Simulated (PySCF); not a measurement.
Molecule: `C[C@@H]1[SiH2][C@H]1F`, C3H7FSi.

Geometry (Å), atoms numbered from 1 in this order:
```xyz
12

C     1.518   -0.367   -0.109
C     0.219    0.104    0.502
Si   -1.461   -0.698    0.146
C    -0.697    0.959   -0.375
F    -1.132    2.134    0.192
H     1.351   -0.770   -1.105
H     1.972   -1.143    0.504
H     2.224    0.460   -0.191
H     0.356    0.528    1.492
H    -1.526   -1.713   -0.888
H    -2.463   -0.668    1.190
H    -0.358    1.173   -1.384
```

Frames of a GFN2-xTB Langevin trajectory at 400 K; GIAO PBE0/pcSseg-1 shieldings in PySCF 2.14.0 with density-fitted response routines, gas phase, non-relativistic; equivalent atoms averaged within each frame.

Referencing at the same level of theory: TMS for 13C (σ = 186.93 ppm), 29Si (σ = 349.16 ppm), 1H (σ = 31.72 ppm); CFCl3 for 19F (σ = 170.95 ppm). The references are static minima.

How do the shifts (ppm) fluctuate along the trajectory?

Answers


```tsv
time (fs)	C4	C2	C1	Si3	F5	H12	H11	H10	H9	H6/H7/H8
250	88.9	25.5	23.8	-136.6	-223.8	5.65	3.74	2.46	1.85	1.76
425	93.4	10.2	20.1	-135.0	-243.1	4.35	2.33	2.20	0.97	1.56
625	88.3	14.9	12.9	-128.7	-247.5	5.86	3.82	2.36	0.72	0.87
800	99.5	15.1	25.6	-119.6	-225.7	4.78	3.78	2.40	1.13	2.27
1000	94.1	13.9	14.4	-120.9	-224.3	4.88	3.93	3.63	0.19	1.43
mean of frames	92.9	15.9	19.4	-128.1	-232.9	5.10	3.52	2.61	0.97	1.57
standard deviation	4.5	5.7	5.6	7.8	11.4	0.63	0.67	0.58	0.61	0.51
```

5 frames give an uncertainty of the mean of about the standard deviation over 2.2 at best, since frames this close in time may not be independent; classical motion lacks zero-point vibration, and the reference would need the same averaging.

Time and hardware: 5 timed runs behind this (PBE0/pcSseg-1 NMR shielding; inputs of 12 atoms) needed 6 to 6.6 s of wall time each (median 6.2 s), on one thread of AMD EPYC 9R14. The hosts were shared, so the times are rough.
